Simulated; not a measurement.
The cluster C₈S⁺, relaxed as a doublet with UKS PBE0-D4/def2-SVP, starting from the GFN1-xTB geometry. Force threshold 0.02 eV/Å.

The charge 1 doublet is spin-contaminated (final ⟨S²⟩ up to 1.93, 0.75 for a pure state). Another isomer (doublet) lies 2.70 eV lower at PBE0-D4/def2-TZVP; other spin states weren't run for this one.

Start:

```xyz
9

S     2.055   -0.396    0.992
C    -1.383   -1.491   -0.816
C     0.753    1.636    0.516
C     1.862    1.275    1.040
C     0.476   -0.585    0.188
C    -0.190    0.788   -0.027
C    -1.954   -0.346   -1.008
C    -1.408    0.781   -0.640
C    -0.211   -1.662   -0.245
```

| step | energy (eV) | largest force component (eV/Å) | SCF passes |
| --- | --- | --- | --- |
| 1 | -19087.2923 | 1.471 | 57 |
| 2 | -19087.3460 | 0.999 | 36 |
| 3 | -19087.4050 | 0.314 | 36 |
| 4 | -19087.4128 | 0.190 | 35 |
| 5 | -19087.4154 | 0.094 | 35 |
| 6 | -19087.4165 | 0.098 | 35 |
| 7 | -19087.4173 | 0.033 | 35 |
| 8 | -19087.4173 | 0.011 | 25 |

Force components are those of the run's own axes.

End:

```xyz
9

S     2.064   -0.400    0.999
C    -1.354   -1.461   -0.800
C     0.737    1.693    0.512
C     1.850    1.238    1.031
C     0.457   -0.583    0.178
C    -0.164    0.770   -0.018
C    -1.982   -0.334   -1.019
C    -1.414    0.776   -0.642
C    -0.194   -1.700   -0.242
```

By distances, no bond broke or formed. The bond that changes most is C5–C6, from 1.54 to 1.50 Å (atoms count from 1).

No frequencies were taken in this run, so the end may be a saddle point.

Run time 20 s (4 threads of Arm Neoverse V2 on a shared host).
